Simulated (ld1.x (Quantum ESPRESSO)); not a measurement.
**Pseudopotential generation for Bi (Z = 83): PAW, BP86, fully relativistic.**

ld1.x (Quantum ESPRESSO) 7.5 was run on this input:

```
&input
   title='Bi', zed=83., rel=2, dft='BP', iswitch=3,
   config='[Xe] 4f14 5d10 6s2 6p3', rel_dist='average',
   nld=7, rlderiv=3.15, eminld=-13.0, emaxld=5.0, deld=0.04
 /
 &inputp
   pseudotype=3, lpaw=.true., tm=.true., lloc=-1, rcloc=1.85,
   nlcc=.true., rcore=0.80,
   which_augfun='BESSEL', rmatch_augfun=0.85,
   file_pseudopw='Bi.UPF', file_wfcaegen='ae.wfc', file_wfcncgen='nc.wfc', file_beta='beta', file_chi='chi', file_wfcusgen='us.wfc'
 /
8
6S  1  0   2.00   0.00  1.40  1.65  0.0
6S  1  0   0.00   0.60  1.40  1.65  0.0
6P  2  1   3.00   0.00  2.45  2.90  0.0
6P  2  1   0.00   4.00  2.45  2.90  0.0
5D  3  2  10.00   0.00  1.15  1.55  0.0
5D  3  2   0.00   1.20  1.15  1.55  0.0
4F  4  3  14.00   0.00  0.80  0.90  0.0
4F  4  3   0.00  -10.85  0.80  0.90  0.0
 &test
   configts(1)='4f14 5d10 6s2 6p3'
 /
```

Command:

```bash
ld1.x < Bi.in > Bi.out
```

The program printed (shortened: banner, matrices, multipoles, cross overlaps and the repeated all-electron block are left out):

```
[... start of the log left out ...]

     Wfc 6P LC norm =  0.99994957 SC norm =  0.00004737 missing  0.00000306
     Speed at rcutus      0.461 a.u.,  v/c =  0.003362,  (v/c)^2 =  0.00001130

     Wfc 5D LC norm =  0.99963707 SC norm =  0.00036292 missing  0.00000001
     Speed at rcutus      1.062 a.u.,  v/c =  0.007753,  (v/c)^2 =  0.00006011

     Wfc 5D LC norm =  0.99966037 SC norm =  0.00033956 missing  0.00000006
     Speed at rcutus      1.153 a.u.,  v/c =  0.008415,  (v/c)^2 =  0.00007082

     Wfc 4F LC norm =  0.99834974 SC norm =  0.00165026 missing  0.00000000
     Speed at rcutus      0.901 a.u.,  v/c =  0.006575,  (v/c)^2 =  0.00004323

     Wfc 4F LC norm =  0.99838356 SC norm =  0.00161644 missing  0.00000000
     Speed at rcutus      0.968 a.u.,  v/c =  0.007064,  (v/c)^2 =  0.00004990
      Wfc-us  6S rcutus= 1.659  Estimated cut-off energy=    15.09 Ry
      Wfc-us  6S rcutus= 1.659  Estimated cut-off energy=    17.00 Ry
      Wfc-us  6P rcutus= 2.875  Estimated cut-off energy=     9.51 Ry
      Wfc-us  6P rcutus= 2.875  Estimated cut-off energy=     9.26 Ry
      Wfc-us  6P rcutus= 2.875  Estimated cut-off energy=     9.50 Ry
      Wfc-us  6P rcutus= 2.875  Estimated cut-off energy=     8.45 Ry
      Wfc-us  5D rcutus= 1.539  Estimated cut-off energy=    49.81 Ry
      Wfc-us  5D rcutus= 1.539  Estimated cut-off energy=    49.57 Ry
      Wfc-us  5D rcutus= 1.539  Estimated cut-off energy=    78.05 Ry
      Wfc-us  5D rcutus= 1.539  Estimated cut-off energy=    73.83 Ry
      Wfc-us  4F rcutus= 0.910  Estimated cut-off energy=   199.42 Ry
      Wfc-us  4F rcutus= 0.910  Estimated cut-off energy=   199.15 Ry
      Wfc-us  4F rcutus= 0.910  Estimated cut-off energy=   220.58 Ry
      l=   3 integral=    0.000086374 r(ikk)     1.951619210

 %%%%%%%%%%%%%%%%%%%%%%%%%%%%%%%%%%%%%%%%%%%%%%%%%%%%%%%%%%%%%%%%%%%%%%%%%%%%%%
     Error in routine compute_chi (1):
     chi too large beyond r_c
 %%%%%%%%%%%%%%%%%%%%%%%%%%%%%%%%%%%%%%%%%%%%%%%%%%%%%%%%%%%%%%%%%%%%%%%%%%%%%%

     stopping ...
```

The run stopped because the function χ = (ε − T − V_loc)φ does not vanish beyond the cutoff radius.

The run took about 0.19 s on one core of a shared server CPU.
